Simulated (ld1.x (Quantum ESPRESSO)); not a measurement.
# Configuration tests for actinium (Ac) (TM)

| Property | Result |
| --- | --- |
| Element | Ac |
| Generator | ld1.x (Quantum ESPRESSO) 7.5 |
| Type | norm-conserving Troullier–Martins (Kleinman–Bylander form) |
| Functional | Wu–Cohen |
| Relativity | fully relativistic |
| Frozen core | [Xe] 4f14 5d10 6s2 |
| Valence charge | 9 |
| Reference configuration | 5f0 6p6 6d1 7s1.75 7p0.25 |
| Partial waves | 6p (bound): rc 2.05 bohr; 6d (bound): rc 2.95 bohr; 5f (bound, empty): rc 1.20 bohr; 7s (bound): rc 3.70 bohr |
| Local potential | the s channel |
| Core correction | Bessel-smoothed model core, default radius (core density twice the valence density) |

Open shells are filled in proportion to 2j + 1 (rel_dist='average').

Occupied shells without a wave of their own: 7p. They enter only through the test configuration that unscreens the potential, and ld1.x also counts them in the model core charge.

Energies are relative to the spin-unpolarised reference configuration 5f0 6p6 6d1 7s1.75 7p0.25; without spin polarisation the order of configurations can differ from experiment. The frozen-core shift is the all-electron ΔE with the core orbitals held at their reference shape minus the fully relaxed ΔE.

ld1.x takes every shell without a wave as core, so the model core holds the 7p electrons as well and exchange and correlation see them twice. This cancels in the reference configuration, but the file is broken for other ones, and its errors say nothing about a proper core correction.

```tsv
valence configuration	charge	ΔE all-electron (eV)	error AE − PS (meV)	frozen-core shift (meV)
5f0 6p6 6d1 7s2 7p0	0	-0.700	+65	+0.1
5f0 6p6 6d1 7s1 7p0	+1	5.596	+91	+0.4
5f0 6p6 6d1 7s0 7p0	+2	16.775	+67	+2.2
5f0 6p6 6d1 7s0 7p1	+1	9.137	-388	+1.0
5f0 6p6 6d1.5 7s1.5 7p0	0	0.171	+57	+0.4
5f1 6p6 6d0 7s1 7p0	+1	8.110	-139	n/a
5f0 6p6 6d2 7s0 7p0	+1	6.885	+17	+1.3
```

Levels in the configuration 5f0 6p6 6d2 7s0 7p0:

| level | all-electron (eV) | pseudo (eV) |
| --- | --- | --- |
| 6p j=1/2 | -29.725 | -29.509 |
| 6p j=3/2 | -23.052 | -22.875 |
| 6d j=3/2 | -6.951 | -6.909 |
| 6d j=5/2 | -6.514 | -6.485 |

These tests converged, but a pseudo level misses the all-electron one widely, so the file describes the atom poorly there or has found another state: 5f0 6p6 6d1 7s2 7p0: empty 5f by 29.0 eV; 5f0 6p6 6d1.5 7s1.5 7p0: empty 5f by 29.6 eV.

The potential misses its own reference levels by up to 0.4 eV.

Timing: the run behind this took 5.5 s of wall time on one thread (processor not recorded).
